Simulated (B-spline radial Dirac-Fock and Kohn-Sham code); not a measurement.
## K-line shifts caused by a second vacancy in Hs⁸⁸⁺

System: hassium as Hs⁸⁸⁺, configuration [Ar] 3d2 (predicted ground configuration).

Input file task.json (cfg lists n, l and occupation; rrms is the nuclear radius in fm):

```json
{"items": [{
  "Z": 108,
  "q": 88,
  "cfg": [[1, 0, 2], [2, 0, 2], [2, 1, 6], [3, 0, 2], [3, 1, 6], [3, 2, 2]],
  "A": 269,
  "rrms": 5.9666,
  "do": ["binding", "quiet", "double"]
}]}
```

Launch: `python xray_run.py task.json out`

Model: ΔSCF Dirac-Fock with Breit, self-energy and vacuum polarisation, finite nucleus, configuration average. Program: an atomic code on a B-spline grid. Each two-hole energy is an average over J within one jj subconfiguration, not an observable level; in light atoms, where LS coupling holds, the j-resolved values are not observed lines, and for a K spectator the Kα1 hypersatellite is nearly forbidden. Correlation and solid-state effects are left out.

Lines without a spectator: Kα2 (K-L2) 139507.0 eV, Kα1 (K-L3) 148342.7 eV, Kβ3 (K-M2) 165292.6 eV, Kβ1 (K-M3) 167651.4 eV. Shifts in eV with one spectator hole (a dash: not computed, or left out as unreliable):

```
spectator hole      Kα2      Kα1      Kβ3      Kβ1
        K (1s)  +1924.8  +2295.4  +2581.3  +2679.3
    L2 (2p1/2)   +311.4   +495.7        –   +783.5
    L3 (2p3/2)   +125.1   +179.5   +389.1        –
    M2 (3p1/2)        –   +103.2   +161.0   +195.5
    M3 (3p3/2)   +28.97        –    +97.5   +109.7
```
